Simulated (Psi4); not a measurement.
Here is a job for Psi4.
```
memory 2 GB

molecule {
1 1
F     2.23853571    1.13805035   -0.65904109
C     1.52229357    0.62936949    0.20176297
C     0.52200835    0.06897735    0.72941571
F     0.17355070   -0.34431065    1.89373400
C    -0.79947371   -0.27767604   -0.34360917
F    -1.78402896    0.37374481    0.17530030
F    -0.52934853    0.10970854   -1.54745426
F    -0.92859439   -1.55764024   -0.25425196
}

set {
  basis sto-3g
}

energy('scf')
print_variables()
```

Task: What is the computed number of basis functions (HF/STO-3G run with Psi4 1.11)?

Result: 40

Task: Estimate the total energy that HF/STO-3G returns for this input.

Result: -601.9995 Eh

Task: Give the nuclear repulsion energy at the level HF/STO-3G.

Result: 402.2070 Eh
